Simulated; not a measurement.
PBE exchange is replaced step by step with exact exchange (0 % is PBE, 25 % PBE0; no dispersion term), basis def2-SVP. System: cis-[V(NH3)2(ox)2]- (C₄H₆N₂O₈V⁻). Charge -1, multiplicity 3. Geometry: PBE-D4/def2-SVP.

Geometry of the triplet:

Cartesian coordinates in Å:
```
V 0.0019 -0.0502 -0.1357
N -0.6015 -0.8434 1.8160
H 0.2808 -1.3025 2.0923
H -1.2818 -1.5796 1.5789
H -0.9743 -0.2876 2.5948
N 0.5764 1.8159 0.8585
H 1.2661 2.2312 0.2161
H 0.9306 1.8937 1.8190
H -0.3077 2.3388 0.7578
O -1.2152 -1.4146 -0.7835
C -2.4291 -1.0524 -1.1779
O -3.2639 -1.7904 -1.6775
C -2.7003 0.4769 -0.9015
O -3.7920 0.9902 -1.1104
O -1.6300 1.0755 -0.4270
O 1.6319 -1.0874 0.3911
C 2.7124 -0.9287 -0.3416
O 3.8037 -1.4515 -0.1557
C 2.4542 0.0643 -1.5401
O 3.3019 0.3147 -2.3826
O 1.2359 0.5869 -1.4911
```

At PBE-D4/def2-SVP the highest occupied level of the charge -1 triplet lies above zero (up to 0.09 eV). By energy differences its removal costs 4.35 eV (vertical, to the charge 0 doublet, at PBE-QIDH/def2-TZVP), and other spins of that charge weren't run.

HOMO and LUMO are taken over both spins.

| exact exchange (%) | HOMO (eV) | LUMO (eV) | gap (eV) | ⟨S²⟩ |
| --- | --- | --- | --- | --- |
| 0 | 0.09 | 0.60 | 0.50 | 2.016 |
| 5 | -0.43 | 0.76 | 1.19 | 2.015 |
| 10 | -0.96 | 0.93 | 1.89 | 2.014 |
| 15 | -1.49 | 1.11 | 2.60 | 2.013 |
| 25 | -2.52 | 1.49 | 4.02 | 2.012 |
| 35 | -3.49 | 1.91 | 5.40 | 2.010 |
| 50 | -4.78 | 2.59 | 7.38 | 2.009 |

Run times: 7 timed runs behind this (inputs of 21 atoms) took 6 to 9.5 s of wall time each (median 7 s), on one NVIDIA H100 GPU, with 2 threads of AMD EPYC 7R13. Among them: PBE-D4/def2-SVP single point, 6 s. Launch command: `dft run in.yaml --threads 2 --pin off --events-out ev --progress --plain --max-ram 32768MiB --backend cuda --devices 0, --max-vram 18GiB`. The hosts and some GPUs were shared, and the program was a development build.
